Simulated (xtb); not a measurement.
Al2Br2Cl4, singlet, geometry from GFN2-xTB (such geometries of metal compounds can be far from the true shape). Base run: GFN2-xTB in xtb.

Geometry (Å):
```xyz
8

Al     1.7172     0.0033    -0.1155
Al    -1.6884    -0.0036     0.1250
Br    -0.0229     1.7814    -0.4575
Cl     2.0890     0.0000     1.8708
Cl     2.8162     0.0111    -1.8046
Br    -0.0136    -1.7837    -0.4502
Cl    -1.7775     0.0098     2.1438
Cl    -3.0136    -0.0185    -1.3933
```
Charge 0, spin multiplicity 1.
All else is at xtb's defaults.
Base energy -28.95369 Eh.

Each row names what was changed in the base input (with any setting that the change needs).

```
change               ΔE vs base (mEh)  HOMO-LUMO gap (eV)  dipole (D)  G_solv (kcal/mol)  SCF cycles
-------------------  ----------------  ------------------  ----------  -----------------  ----------
base                            0.000                6.16        1.66                  -          19
alpb = acetonitrile           -12.129                6.16        1.65              -7.62          19
alpb = water                    0.087                6.16        1.66               0.05          19
gbsa = acetonitrile           -12.157                6.16        1.65              -7.65          19
acc = 1000                      0.006                6.16        1.65                  -          11
acc = 30                        0.001                6.16        1.66                  -          15
```

ALPB and GBSA are two models with their own fitted parameters for each solvent, which aren't always the measured dielectric constant.
